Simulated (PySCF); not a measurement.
Level of theory: PBE-D3(BJ)/def2-TZVP // B3LYP-D3(BJ)/def2-SVP in PySCF. All species are isolated molecules in the gas phase. One relaxed conformer stands for a flexible species; it need not be the lowest. Excitations are Tamm–Dancoff values on a coarser integration grid. The basis has no diffuse functions, so Rydberg states are missing or too high.

Reference species (SMILES): `CN(C)B(I)N(C)C` (C–N–B–I torsion 150°, I–B–N–C torsion -24°) (neutral, multiplicity 1).

| Item | Value |
|---|---|
| T1 excitation (TDA) | 4.59 eV |
| S1 oscillator strength | 0.001 |
| HOMO–LUMO gap | 4.87 eV |
| HOMO | -5.16 eV |

Changed species: `CN(C)B(N(C)C)N(C)C` (0 of 3 N(CH3)2 replaced by I; the reference has 1 of 3 N(CH3)2 replaced by I).

**Question.** Give the shifts of the T1 excitation (TDA), S1 oscillator strength, HOMO–LUMO gap and HOMO.

**Answer.** the T1 excitation (TDA) hardly moves; the S1 oscillator strength hardly moves; the HOMO–LUMO gap falls by 0.23 eV, to 4.64 eV; the HOMO rises by 0.56 eV, to -4.60 eV.
